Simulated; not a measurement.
ClFH4OSi2 (`F[SiH](Cl)O[SiH3]`). The species carries charge 0 and has multiplicity 1.

```xyz
9

F     2.3041   -0.0145    1.0216
Si    0.7562    0.0524    1.3511
Cl    0.1769   -1.8141    1.9206
O    -0.0510    0.5164    0.0458
Si   -0.7742    0.1395   -1.3854
H     0.5500    1.0022    2.4493
H    -1.5638    1.3197   -1.8065
H     0.2646   -0.1684   -2.3977
H    -1.6627   -1.0331   -1.1987
```

(1) List the harmonic frequencies (cm⁻¹, unscaled) at PBE0-D4/def2-TZVP. (Best estimate.)

(2) Is this a minimum?

(3) Give the ideal-gas thermochemistry at 298.15 K and 1 bar (rigid rotor, harmonic oscillator; point group C1, symmetry number 1).

(4) And at 400, 500, 600, 800 and 1000 K?

## Answers

(1) The program gave: 21, 38, 69, 235, 278, 367, 539, 629, 726, 731, 830, 845, 926, 954, 956, 978, 1157, 2242, 2247, 2255, 2319.

(2) Yes, all 21 modes are real.

(3) Zero-point energy 115.7 kJ/mol; H(298) − E = 138.0 kJ/mol; entropy 384.0 J/(mol·K), of which translation 169.6, rotation 118.4, vibration 96.0; G(298) − E = 23.5 kJ/mol. Modes under 100 cm⁻¹ are hindered rotations or soft bends, so the harmonic entropy is rough.

(4) 
```csv
T (K),H − E (kJ/mol),S (J/mol/K),G − E (kJ/mol)
400,150.0,418.5,-17.4
500,163.4,448.4,-60.7
600,178.1,475.1,-106.9
800,210.2,521.2,-206.7
1000,244.9,559.8,-314.9
```

Wall-clock times of runs on this molecule (9 atoms): PBE0-D4/def2-TZVP relaxation, 85 s; PBE0-D4/def2-TZVP vibrational analysis, 1.8 min. They ran on 4 threads of Arm Neoverse V2. The hosts were shared, and the program was a development build.
